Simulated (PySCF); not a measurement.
## Radial density of Po(2+) (polonium, charge +2)

r2SCAN, [Xe] 4f14 5d10 6s1 6p3, high-spin 5S determinant (an excited configuration). All numbers are calculated (PySCF 2.14, scalar relativity by spin-free X2C-1e, in aug-cc-pwCVTZ-DK3 with one added diffuse shell each of s, d, f type (12s10p9d6f1g, 138 functions)).

```
r (bohr)  4πr²ρ (e/bohr)  4πr²(ρα − ρβ)
  0.0147           110.1         0.0180
  0.0247           110.1         0.0434
  0.0416           156.7         0.0545
  0.0699           134.1        -0.0181
   0.118           145.8         0.1031
   0.198           101.9        -0.0042
   0.333           103.0         0.1607
   0.560           44.21         0.2983
   0.942           24.38        -0.0383
    1.58           6.886         1.6989
    2.66           1.794         1.6409
    4.48         0.09579         0.0956
    7.54       0.0002435         0.0002
```

Densities and radii are taken from the X2C orbitals without a picture-change correction, which distorts them close to the nucleus.

Spin-orbit coupling, which splits the p, d and f shells strongly at this Z, is absent. Spin-orbit coupling is strong in this species (close to jj coupling), so the high-spin LS determinant is a model state, not a physical level.

Task: Where is the radial spin density 4πr²(ρα − ρβ) most negative, and why is it negative at all?

Result: Around r = 0.942 bohr, down to -0.0383 e/bohr: exchange with the open shell polarises the paired shells in an unrestricted calculation.
